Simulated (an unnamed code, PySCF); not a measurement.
This PySCF input computes a SVWN5/def2-TZVPD energy:

```python
from pyscf import gto, scf, dft

mol = gto.M(
    atom='''
    Si   -0.71665656   -0.86646976   -0.84113427
    N     0.10751157    0.22789145    0.21709779
    C     0.68869531    1.46738397   -0.26026038
    H     0.26950714    1.73570598   -1.22967960
    H     0.47278983    2.28204489    0.44020544
    H     1.77911259    1.39727462   -0.36441074
    C     0.59800491   -0.18373014    1.51785565
    H     0.37963815    0.58612064    2.26657835
    H     0.11333022   -1.10765925    1.83239420
    H     1.68324409   -0.34811231    1.51522946
    H    -1.52283401   -0.02264899   -1.77227721
    H    -1.61437845   -1.68931201    0.02258372
    ''',
    basis='def2-tzvpd',
    charge=0,
    spin=1,
    verbose=4,
)

mf = dft.UKS(mol, xc='svwn').density_fit(auxbasis='def2-universal-jkfit')
mf.grids.level = 3
mf.conv_tol = 1e-9
mf.max_cycle = 100
mf.max_memory = 1500
mf.kernel()
if not mf.converged:
    mf = mf.newton()
    mf.kernel(mf.make_rdm1())
for _ in range(2):
    mo, _, stable, _ = mf.stability(return_status=True)
    if stable:
        break
    mf.kernel(mf.make_rdm1(mo, mf.mo_occ))
mf.analyze()
```

**Question.** Write an input for the same energy in the unnamed code and say what it gives.

**Answer.** 
Unnamed-code input:
```yaml
crystal:
  periodic: [false, false, false]
  atoms:
    - {symbol: Si, position_ang: [-0.71665656, -0.86646976, -0.84113427]}
    - {symbol: N, position_ang: [0.10751157, 0.22789145, 0.21709779]}
    - {symbol: C, position_ang: [0.68869531, 1.46738397, -0.26026038]}
    - {symbol: H, position_ang: [0.26950714, 1.73570598, -1.22967960]}
    - {symbol: H, position_ang: [0.47278983, 2.28204489, 0.44020544]}
    - {symbol: H, position_ang: [1.77911259, 1.39727462, -0.36441074]}
    - {symbol: C, position_ang: [0.59800491, -0.18373014, 1.51785565]}
    - {symbol: H, position_ang: [0.37963815, 0.58612064, 2.26657835]}
    - {symbol: H, position_ang: [0.11333022, -1.10765925, 1.83239420]}
    - {symbol: H, position_ang: [1.68324409, -0.34811231, 1.51522946]}
    - {symbol: H, position_ang: [-1.52283401, -0.02264899, -1.77227721]}
    - {symbol: H, position_ang: [-1.61437845, -1.68931201, 0.02258372]}
basis:
  gaussian:
    orbitals: def2-TZVPD
hamiltonian:
  xc: {name: SVWN5}
magnetization: {spin_polarized: true, initial_magnetization: 1}
output: {forces: true}
```
It gives -422.90806 Eh, and PySCF -422.90818 Eh, a difference of 0.12 mEh, from the treatment of integrals and grids.

It need not be the lowest isomer of its formula.
